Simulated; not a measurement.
The numbers below are computed, except where a source is named.
All-electron atom: the oxygen ion O3+ in [He] 2s2 2p(up 0.75, down 0.25) (fractional occupations, a model configuration).

Level of theory: scalar-relativistic Kohn-Sham, PBE, spin-polarised, spherical densities, point nucleus (a radial shooting solver on a logarithmic mesh with Libxc functionals).

Energy parts (eV):
part                     energy
total                 -1937.204
kinetic                1936.787
electron-nucleus      -4282.645
Hartree                 590.159
exchange-correlation   -181.504

Orbitals (lengths in bohr, moments of r in powers of bohr; r(max) is where P^2 peaks; r(90%) holds 90 % of the orbital's charge):
| orbital | occ. | eigenvalue (eV) | <r^4> | r(max) | <r> | r(90%) |
|---|---|---|---|---|---|---|
| 1s up | 1 | -587.0423 | 0.007489 | 0.1291 | 0.1991 | 0.357 |
| 1s down | 1 | -586.4902 | 0.007455 | 0.1291 | 0.1990 | 0.356 |
| 2s up | 1 | -80.1566 | 2.198 | 0.8056 | 0.9745 | 1.51 |
| 2s down | 1 | -78.7295 | 2.259 | 0.8082 | 0.9801 | 1.52 |
| 2p up | 0.75 | -65.6545 | 2.154 | 0.7031 | 0.9160 | 1.50 |
| 2p down | 0.25 | -64.1709 | 2.243 | 0.7069 | 0.9235 | 1.52 |

The highest occupied level is 2p down at -64.171 eV. Summed over all electrons, <r^2> = 3.398 bohr^2, which gives a Langevin (diamagnetic) susceptibility term of -2.69 x 10^-6 cm^3/mol.

Run time: the run behind this took 0.05 s on one thread (processor not recorded).
